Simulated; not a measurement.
Trial structure: C2H12Si3 (intended: SMILES [SiH3]CC[SiH2][SiH3]), positions of C3 and Si5 exchanged.

```xyz
17

Si    -2.5716     1.1388     0.1795
C     -1.0259     0.1273     0.4872
C      2.7345    -0.0668     0.4904
Si     1.1731    -1.2911    -0.5372
Si    -0.3635    -0.2595    -0.8333
H     -3.5234     0.3493    -0.6160
H     -3.1851     1.4957     1.4671
H     -2.2169     2.3641    -0.5518
H     -1.3108    -0.7846     1.0541
H     -0.3303     0.7357     1.1028
H     -0.0713     0.6518    -1.3977
H     -1.0675    -0.8576    -1.4503
H      1.7011    -1.7497    -1.8303
H      0.8332    -2.4571     0.2915
H      3.0442     1.1129    -0.3305
H      3.9488    -0.8755     0.6721
H      2.2314     0.3662     1.8023
```
Charge 0, spin multiplicity 1.

Calculation: B3LYP (VWN5)/def2-TZVP, restricted.

After 18 energy evaluations the energy has fallen by 314.3 kcal/mol and it rearranges, SMILES C[SiH2][SiH2]C[SiH3]. Against the start: Newly counted as bonds: C3–H15 (1.47 → 1.09 Å), C3–H16 (1.47 → 1.09 Å), C3–H17 (1.47 → 1.09 Å). The end point (C1): minimum.

Final geometry:
```xyz
17

Si    -2.8783     1.2518     0.3025
C     -1.2584     0.3422     0.5984
C      2.9186    -0.2922     0.4628
Si     1.6703    -1.3552    -0.4724
Si    -0.3283    -0.2040    -0.9556
H     -3.8210     0.3956    -0.4584
H     -3.5199     1.6226     1.5895
H     -2.6394     2.4938    -0.4730
H     -1.4642    -0.5413     1.2117
H     -0.6040     0.9884     1.1928
H     -0.0194     0.9941    -1.7834
H     -1.2097    -1.0825    -1.7710
H      2.2730    -1.8286    -1.7478
H      1.3443    -2.5627     0.3352
H      3.1918     0.5924    -0.1163
H      3.8308    -0.8576     0.6647
H      2.5137     0.0430     1.4200
```

Another start of this set ends 0.76 kcal/mol lower at this level (C[SiH2]C[SiH2][SiH3]; C1). Bonds are judged by distance (1.2 times the sum of covalent radii, 1.32 for bridging hydrogen, 1.5 where pieces are held stiffly; atoms across a flat four-ring of two O, N, S or halogen bridges, and doubly bridged s-block atoms, are not joined).
